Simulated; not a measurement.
Reactions of `B[NH][AlH][O]C`.

Program: an electronic-structure code. Geometries: PBE0-D4/def2-TZVP. ΔE: electronic, gas phase. CCSD(T)/CBS is the MP2 limit (def2-TZVPP, def2-QZVPP) plus CCSD(T) − MP2 in def2-TZVPP, frozen cores. This one scheme is used for every species. Double bonds are as drawn, so ΔE can hold a change between cis and trans. DFT in def2-TZVPP. For Ge, Se outer-core shells are correlated without core-valence functions, which leaves a few kJ/mol of doubt a bond. Scalar relativity is left out up to krypton. One conformer a species, not always the lowest.

```json
{"reaction": "`B[NH][AlH][O]C` + `N[SiH2][SiH2]F` → `B[SiH](N)[SiH2]F` + `C[O][AlH][NH2]`", "PBE0-D4 (kJ/mol)": "141", "CCSD/CBS(def2) (kJ/mol)": "139", "HF/CBS(def2) (kJ/mol)": "133", "r2SCAN-D4 (kJ/mol)": "144"}
{"reaction": "`B[NH][AlH][O]C` + H₂ → BH₃ + `C[O][AlH][NH2]`", "PBE0-D4 (kJ/mol)": "119", "CCSD/CBS(def2) (kJ/mol)": "103", "HF/CBS(def2) (kJ/mol)": "68", "r2SCAN-D4 (kJ/mol)": "123"}
{"reaction": "`B[NH][AlH][O]C` + `Cl[SiH2][SeH]` → `B[Se][SiH2]Cl` + `C[O][AlH][NH2]`", "PBE0-D4 (kJ/mol)": "36", "CCSD/CBS(def2) (kJ/mol)": "31", "HF/CBS(def2) (kJ/mol)": "28", "r2SCAN-D4 (kJ/mol)": "37"}
{"reaction": "`B[NH][AlH][O]C` + `O/C=C(\\O)F` → `B/C(O)=C(\\O)F` + `C[O][AlH][NH2]`", "PBE0-D4 (kJ/mol)": "62", "CCSD/CBS(def2) (kJ/mol)": "72", "HF/CBS(def2) (kJ/mol)": "65", "r2SCAN-D4 (kJ/mol)": "56"}
{"reaction": "`B[NH][AlH][O]C` + `F[SiH2][O][GeH3]` → `[BH2][GeH2][O][SiH2]F` + `C[O][AlH][NH2]`", "PBE0-D4 (kJ/mol)": "143", "CCSD/CBS(def2) (kJ/mol)": "133", "HF/CBS(def2) (kJ/mol)": "124", "r2SCAN-D4 (kJ/mol)": "146"}
{"reaction": "`B[NH][AlH][O]C` + `[SiH3]S` → `C[O][AlH][S][SiH3]` + `BN`", "PBE0-D4 (kJ/mol)": "-55", "CCSD/CBS(def2) (kJ/mol)": "-52", "HF/CBS(def2) (kJ/mol)": "-59", "r2SCAN-D4 (kJ/mol)": "-50"}
{"reaction": "`B[NH][AlH][O]C` + `CC(C)N` → `BNC(C)C` + `C[O][AlH][NH2]`", "PBE0-D4 (kJ/mol)": "-28", "CCSD/CBS(def2) (kJ/mol)": "-33", "HF/CBS(def2) (kJ/mol)": "-42", "r2SCAN-D4 (kJ/mol)": "-28"}
```

Give the CCSD(T)/CBS values in the same order. (Estimate.)

Computed: 142, 112, 31, 70, 137, -51, -31 kJ/mol.

Largest T1 diagnostic: 0.014, for `B/C(O)=C(\O)F`.

Wall times of runs on species here (2 to 15 atoms): PBE0-D4/def2-TZVPP single point (17 runs), 0.05 to 6.5 s each on 2 to 4 threads; CCSD(T)/def2-QZVPP single point (4 runs), 0.15 to 30 s each on 2 threads, plus one NVIDIA H100 GPU for one of the runs; MP2/def2-QZVPP single point (13 runs), 5.5 to 37 s each on 2 to 4 threads; CCSD(T)/def2-TZVPP single point (17 runs), 0.1 s to 11 min each on 2 to 4 threads, plus one NVIDIA H100 GPU for one of the runs. They ran on various AMD EPYC and Arm Neoverse processors (where recorded). Some hosts and some GPUs were shared with other jobs. The program was a development build.
